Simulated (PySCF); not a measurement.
# Electron correlation in At²⁺ (astatine, charge +2)

[Xe] 4f14 5d10 6s1 6p4, high-spin 4P determinant (an excited configuration). Calculation: PySCF 2.14, in aug-cc-pwCVTZ-DK3 (11s10p8d5f1g, 125 functions); scalar relativity by spin-free X2C-1e. Frozen: [Xe] 4f14 5d10; 5 electrons correlated.

| level | correlation energy (mhartree) |
| --- | --- |
| CCSD | -97.62 |
| (T) | -9.83 |
| CCSD(T) | -107.45 |

Diagnostics: T1 = 0.018, D1 = 0.0333, largest double amplitude 0.323.

Spin-orbit coupling is strong in this species (close to jj coupling), so the high-spin LS determinant is a model state, not a physical level. A double-excitation amplitude exceeds 0.15, a sign of near-degeneracy.

Cost of the coupled-cluster step: roughly 50 core-seconds, for 5 correlated electrons.

Spin-orbit coupling is strong in this species, so the high-spin LS determinant is a model state.
